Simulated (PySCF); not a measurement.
Isomers of C7H8FNSi, one GFN2-xTB conformer each. Single-point energies are computed at PBE0/pcSseg-1 (PySCF, gas phase, no added dispersion term), electronic only.

Question: Rank them by PBE0/pcSseg-1 energy, lowest first (kcal/mol).
A. `CC#Cc1ccn([SiH3])c1F`
B. `[CH:1]#[C:2][CH2:3][Si@:4]1([F:5])[CH2:6][C@@H:7]([C:8]#[N:9])[CH2:10]1` with C2–C3–Si4–F5 180°, C3–Si4–C6–C7 -109°, Si4–C6–C7–C8 -131°, C6–C7–C10–Si4 10°, C3–Si4–C10–C7 109°
C. `[CH2:1]=[CH:2][CH2:3][C@:4]1([F:5])[SiH2:6][CH:7]=[C:8]1[C:9]#[N:10]` with C1–C2–C3–C4 110°, C2–C3–C4–F5 67°
D. `[CH:1]#[C:2][SiH2:3][C@H:4]([CH3:5])/[C:6]([C:7]#[N:8])=[CH:9]/[F:10]` with C2–Si3–C4–C5 180°, Si3–C4–C6–C7 73°

Answer: B (0.0), A (23.7), C (43.7), D (52.6).

As drawn, the lowest has a four-membered ring and an Si–F bond, which the highest lacks; the highest has a C=C bond outside aromatic rings, which the lowest lacks. GFN2-xTB itself gives, in the same order: 37.2, 0.0, 67.0, 75.9. GFN2-xTB puts CC#Cc1ccn([SiH3])c1F lowest instead; measured from each level's own lowest isomer, the values differ by up to 37.2 kcal/mol (C#CC[Si@]1(F)C[C@@H](C#N)C1: 37.2 against 0.0).

Q: Which frontier levels, dipoles and rotational constants go with these structures?

A: 
```
                      SMILES  HOMO (eV, PBE0/pcSseg-1)  LUMO (eV)  dipole (D)       A, B, C (MHz)
 C#CC[Si@]1(F)C[C@@H](C#N)C1                     -8.03       0.25        4.56  1717, 762.5, 588.2
        CC#Cc1ccn([SiH3])c1F                     -5.95       0.11        1.65  3064, 564.8, 481.1
   C=CC[C@]1(F)[SiH2]C=C1C#N                     -7.85      -2.05        4.72  1630, 877.4, 700.3
C#C[SiH2][C@H](C)/C(C#N)=C/F                     -7.60      -1.35        4.69  1227, 936.7, 684.2
```

Run times: 4 timed runs behind this (PBE0/pcSseg-1 NMR shielding; inputs of 18 atoms) took 21 to 66 s of wall time each, on one thread of various AMD EPYC, Arm Neoverse and Intel Xeon processors (where recorded). Some hosts were shared, so the times are rough.
